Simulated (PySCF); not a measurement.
A species of formula C8H16 has this rotational fingerprint, computed with PBE0-D3(BJ)/def2-SVP geometry optimisation, gas phase in PySCF 2.14.0:

```
Rotational constants : A = 2791, B = 1356, C = 1135 MHz
Dipole components    : |μa| = 0.10 D, |μb| = 0.05 D, |μc| = 0.04 D
Inertial defect      : -108.50 u·Å²
κ                    : -0.73
```

Question: Which structure is it? (One computed conformer of each.)
A. `[CH3:1][CH:2]1[CH2:3][CH2:4][CH2:5][CH2:6][CH2:7][CH2:8]1` with C1–C2–C3–C4 -165°, C2–C3–C4–C5 87°, C3–C4–C5–C6 -69°, C4–C5–C6–C7 52° (methylcycloheptane)
B. `[CH3:1][CH2:2][C@H:3]([CH3:4])[CH:5]=[C:6]([CH3:7])[CH3:8]` with C1–C2–C3–C4 -174°, C2–C3–C5–C6 -115° (2,4-dimethyl-2-hexene)
C. `[CH3:1][C:2]([CH3:3])=[C:4]([CH3:5])[CH:6]([CH3:7])[CH3:8]` with C2–C4–C6–C7 102° (2,3,4-trimethyl-2-pentene)
D. `[CH2:1]=[C:2]([CH3:3])[CH2:4][C:5]([CH3:6])([CH3:7])[CH3:8]` with C1–C2–C4–C5 -87°

Answer: C. It is CC(C)=C(C)C(C)C, an asymmetric top, point group C1. The candidates at the same level (rigid rotor, commonest isotopes):

```json
{"SMILES": "CC(C)=C(C)C(C)C", "A (MHz)": "2791", "B (MHz)": "1356", "C (MHz)": "1135", "μa (D)": "0.10", "μb (D)": "0.05", "μc (D)": "0.04", "Δ (u·Å²)": "-108.50", "point group": "C1", "rotor": "asymmetric top"}
{"SMILES": "CC[C@H](C)C=C(C)C", "A (MHz)": "2519", "B (MHz)": "1230", "C (MHz)": "1039", "μa (D)": "0.26", "μb (D)": "0.11", "μc (D)": "0.22", "Δ (u·Å²)": "-125.20", "point group": "C1", "rotor": "asymmetric top"}
{"SMILES": "C=C(C)CC(C)(C)C", "A (MHz)": "2996", "B (MHz)": "1363", "C (MHz)": "1211", "μa (D)": "0.22", "μb (D)": "0.42", "μc (D)": "0.05", "Δ (u·Å²)": "-122.26", "point group": "C1", "rotor": "asymmetric top"}
{"SMILES": "CC1CCCCCC1", "A (MHz)": "2945", "B (MHz)": "1696", "C (MHz)": "1251", "μa (D)": "0.03", "μb (D)": "0.03", "μc (D)": "0.06", "Δ (u·Å²)": "-65.59", "point group": "C1", "rotor": "asymmetric top"}
```

`CC[C@H](C)C=C(C)C` has A 10 % too low; `C=C(C)CC(C)(C)C` has A 7 % too high; `CC1CCCCCC1` has B 25 % too high. No structure here is proved a minimum.

Run times: 4 timed runs behind this (PBE0-D3(BJ)/def2-SVP geometry optimisation; inputs of 24 atoms) needed 63 s to 10 min of wall time each, on one thread of various Arm Neoverse and Intel Xeon processors (where recorded). Some hosts were shared, so the times are rough.
